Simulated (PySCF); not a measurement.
Members of one series of related molecules.

All values: PBE0/pcSseg-1 (PySCF) at GFN2-xTB geometries, gas phase, one conformer each.

Question: Rank by dipole moment, lowest first.
A. `C/C([SiH3])=C(\C)Cl`
B. `[CH3:1]/[C:2]([SiH3:3])=[C:4](/[Cl:5])[CH2:6][CH2:7][OH:8]` with C2–C4–C6–C7 -96°, C4–C6–C7–O8 66°, C6–C7–O8–H -58°
C. `[CH3:1]/[C:2]([SiH3:3])=[C:4](/[Cl:5])[CH2:6][CH:7]([Cl:8])[Cl:9]` with C2–C4–C6–C7 111°, C4–C6–C7–Cl8 -62°
D. `[CH:1]#[C:2][CH2:3]/[C:4]([Cl:5])=[C:6](/[CH3:7])[SiH3:8]` with C2–C3–C4–Cl5 83°
E. `[CH3:1]/[C:2]([SiH3:3])=[C:4](/[Cl:5])[CH2:6][C:7]([F:8])([F:9])[F:10]` with C2–C4–C6–C7 -89°

Answer: B (1.10 D), D (1.28 D), C (1.65 D), A (2.12 D), E (2.48 D).

All values together:

```tsv
SMILES	change	formula	μ (D)	HOMO (eV)	LUMO (eV)	lowest IAO charge (e)	highest IAO charge (e)	lowest Hirshfeld charge (e)	highest Hirshfeld charge (e)
C/C([SiH3])=C(\C)Cl	parent	C4H9ClSi	2.12	-7.04	-0.42	-0.432 (C)	+0.591 (Si)	-0.120 (C)	+0.279 (Si)
C/C([SiH3])=C(/Cl)CCO	H on C replaced by CH2OH	C5H11ClOSi	1.10	-7.22	-0.53	-0.547 (O)	+0.587 (Si)	-0.229 (O)	+0.282 (Si)
C/C([SiH3])=C(\Cl)CC(F)F	H on C replaced by CHF2	C5H9ClF2Si	1.71	-7.39	-0.61	-0.419 (C)	+0.590 (Si)	-0.123 (C)	+0.314 (Si)
C#CC/C(Cl)=C(/C)[SiH3]	H on C replaced by ethynyl	C6H9ClSi	1.28	-7.22	-0.54	-0.418 (C)	+0.587 (Si)	-0.123 (C)	+0.313 (Si)
CCC/C(Cl)=C(/C)[SiH3]	H on C replaced by C2H5	C6H13ClSi	1.18	-7.03	-0.29	-0.419 (C)	+0.589 (Si)	-0.126 (C)	+0.311 (Si)
C/C([SiH3])=C(/Cl)CC(C)C	H on C replaced by iPr	C7H15ClSi	1.97	-7.01	-0.23	-0.419 (C)	+0.586 (Si)	-0.122 (C)	+0.279 (Si)
C/C([SiH3])=C(/Cl)CC(F)(F)F	H on C replaced by CF3	C5H8ClF3Si	2.48	-7.45	-0.72	-0.414 (C)	+0.813 (C)	-0.116 (C)	+0.289 (Si)
C/C([SiH3])=C(/Cl)CC(Cl)Cl	H on C replaced by CHCl2	C5H9Cl3Si	1.65	-7.39	-0.98	-0.423 (C)	+0.594 (Si)	-0.117 (C)	+0.288 (Si)
```

Conformers: `[CH3:1]/[C:2]([SiH3:3])=[C:4](/[Cl:5])[CH2:6][CH2:7][OH:8]` with C2–C4–C6–C7 -96°, C4–C6–C7–O8 66°, C6–C7–O8–H -58°; `[CH3:1]/[C:2]([SiH3:3])=[C:4](\[Cl:5])[CH2:6][CH:7]([F:8])[F:9]` with C2–C4–C6–C7 -104°, C4–C6–C7–F8 65°; `[CH:1]#[C:2][CH2:3]/[C:4]([Cl:5])=[C:6](/[CH3:7])[SiH3:8]` with C2–C3–C4–Cl5 83°; `[CH3:1][CH2:2][CH2:3]/[C:4]([Cl:5])=[C:6](/[CH3:7])[SiH3:8]` with C1–C2–C3–C4 180°, C2–C3–C4–Cl5 -78°; `[CH3:1]/[C:2]([SiH3:3])=[C:4](/[Cl:5])[CH2:6][CH:7]([CH3:8])[CH3:9]` with C2–C4–C6–C7 -107°, C4–C6–C7–C8 63°; `[CH3:1]/[C:2]([SiH3:3])=[C:4](/[Cl:5])[CH2:6][C:7]([F:8])([F:9])[F:10]` with C2–C4–C6–C7 -89°; `[CH3:1]/[C:2]([SiH3:3])=[C:4](/[Cl:5])[CH2:6][CH:7]([Cl:8])[Cl:9]` with C2–C4–C6–C7 111°, C4–C6–C7–Cl8 -62°.

Give the shifts from the parent, `C/C([SiH3])=C(\C)Cl`.

| SMILES | change in μ (D) | change in HOMO (eV) | change in LUMO (eV) |
| --- | --- | --- | --- |
| C/C([SiH3])=C(/Cl)CCO | -1.02 | -0.18 | -0.11 |
| C/C([SiH3])=C(\Cl)CC(F)F | -0.41 | -0.35 | -0.19 |
| C#CC/C(Cl)=C(/C)[SiH3] | -0.84 | -0.18 | -0.12 |
| CCC/C(Cl)=C(/C)[SiH3] | -0.94 | +0.01 | +0.13 |
| C/C([SiH3])=C(/Cl)CC(C)C | -0.15 | +0.03 | +0.19 |
| C/C([SiH3])=C(/Cl)CC(F)(F)F | +0.36 | -0.41 | -0.30 |
| C/C([SiH3])=C(/Cl)CC(Cl)Cl | -0.47 | -0.35 | -0.56 |

Time and hardware: 8 timed runs behind this (PBE0/pcSseg-1 NMR shielding; inputs of 15 to 24 atoms) took 23 s to 2.2 min of wall time each (median 64 s), on one thread of Arm Neoverse N1 or Arm Neoverse V2. The hosts were shared, so the times are rough.
